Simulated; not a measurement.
Ac, configuration [Rn] 7s2 7p1 (not the ground configuration). All-electron calculation, scalar-relativistic Kohn-Sham, PBE, spin-unpolarised, spherical densities, finite nucleus; Fermi nuclear charge, rms radius 5.6697 fm. Program: a radial shooting solver on a logarithmic mesh with Libxc functionals.

Radial electron density D(r) = 4 pi r^2 rho(r):

r (bohr),D(r) (e/bohr)
0.0018,39.35
0.002498,57.13
0.003468,78.93
0.004814,102.0
0.006736,120.8
0.009352,127.2
0.01298,120.2
0.01817,112.1
0.02522,126.1
0.03501,160.5
0.04899,170.7
0.068,142.3
0.0944,146.0
0.131,163.9
0.1834,113.4
0.2546,105.8
0.3534,108.7
0.4945,53.64
0.6865,35.46
0.9529,23.21
1.333,10.91
1.851,6.275
2.57,2.432
3.567,1.068
4.992,0.6445
6.929,0.2175
9.619,0.03677
13.46,0.002508

D(r) has 4 maxima, at r = 0.00913, 0.0445, 0.124, 0.308 bohr, and minima at 0.0182, 0.0785, 0.220 bohr, inside which lie 1.85, 10.89, 30.13 electrons.

Time and hardware: the calculation behind this needed 0.23 s of wall time on one thread (processor not recorded).
